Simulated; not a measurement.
A run on C$_{2}$H$_{7}$NSi (`CC1N[SiH2]1`) with other settings.

```yaml
crystal:
  periodic: [false, false, false]
  atoms:
    - {symbol: C, position_ang: [-0.799570, 1.265820, -0.216684]}
    - {symbol: C, position_ang: [0.212034, 0.296296, 0.328850]}
    - {symbol: N, position_ang: [-0.330128, -1.036628, 0.733636]}
    - {symbol: Si, position_ang: [0.858115, -1.204388, -0.507687]}
    - {symbol: H, position_ang: [-1.446794, 0.783784, -0.952045]}
    - {symbol: H, position_ang: [-1.439345, 1.654105, 0.583132]}
    - {symbol: H, position_ang: [-0.305064, 2.113190, -0.698569]}
    - {symbol: H, position_ang: [0.903668, 0.745291, 1.045590]}
    - {symbol: H, position_ang: [-0.190350, -1.302174, 1.697532]}
    - {symbol: H, position_ang: [2.225883, -1.671167, -0.177965]}
    - {symbol: H, position_ang: [0.376952, -1.701131, -1.815190]}
basis:
  gaussian: {orbitals: def2-SVP, fitting: {mean_field: cc-pVTZ-jkfit}}
hamiltonian: {xc: {name: PBEsol}, dispersion: d3bj}
output: {forces: true}
```

```sh
$ dft run in.yaml --threads 2 --pin off --events-out ev --progress --plain --max-ram 4352MiB
```

Shortened log:

```
Functional definition: PBEsol
568 factors; integrals over basis functions are off by at most 1.3e-1 eV
mean field evaluation 1: about -11497.8953 eV, gradient 7.1e1 eV
mean field evaluation 2: about -11442.0795 eV, gradient 1.6e2 eV
mean field evaluation 4: about -11509.9924 eV, gradient 1.6e1 eV
mean field evaluation 8: about -11510.5902 eV, gradient 3.0e-1 eV
mean field evaluation 16: about -11510.5895 eV, gradient 2.1e-5 eV
mean field -11510.58950252 eV, -423.0063620599 hartree, gradient 2.1e-5 eV, S^2 0.000000; 0 other end points of the search recorded, 0 dependent functions left out
reference -11510.58953701 eV, -423.0063633273 hartree; 20, 20 occupied and 75, 75 virtual orbitals, 568 factors
Total energy: -11510.67046634 eV, -423.0093374255 hartree
Atom 0 at    -0.799570     1.265820    -0.216684 Å, force     0.388825    -0.283031     0.119551 eV/Å
Atom 1 at     0.212034     0.296296     0.328850 Å, force    -0.636925    -0.137331    -0.002847 eV/Å
Atom 2 at    -0.330128    -1.036628     0.733636 Å, force    -0.451460     0.406315    -0.284541 eV/Å
Atom 3 at     0.858115    -1.204388    -0.507687 Å, force     0.381750    -0.322523    -0.506636 eV/Å
Atom 4 at    -1.446794     0.783784    -0.952045 Å, force    -0.380053    -0.270800    -0.418978 eV/Å
Atom 5 at    -1.439345     1.654105     0.583132 Å, force    -0.360295     0.217476     0.445389 eV/Å
Atom 6 at    -0.305064     2.113190    -0.698569 Å, force     0.258069     0.496093    -0.274023 eV/Å
Atom 7 at     0.903668     0.745291     1.045590 Å, force     0.491538     0.322961     0.433298 eV/Å
Atom 8 at    -0.190350    -1.302174     1.697532 Å, force     0.062558    -0.238189     0.738593 eV/Å
Atom 9 at     2.225883    -1.671167    -0.177965 Å, force     0.368477    -0.074788     0.087148 eV/Å
Atom 10 at     0.376952    -1.701131    -1.815190 Å, force    -0.122484    -0.116183    -0.336954 eV/Å
Dipole moment:     0.188797     0.046826     0.132174 e Å
```

Run time 1.2 s (2 threads of an Arm Neoverse V1 on a shared host); peak host memory 0.11 GiB.
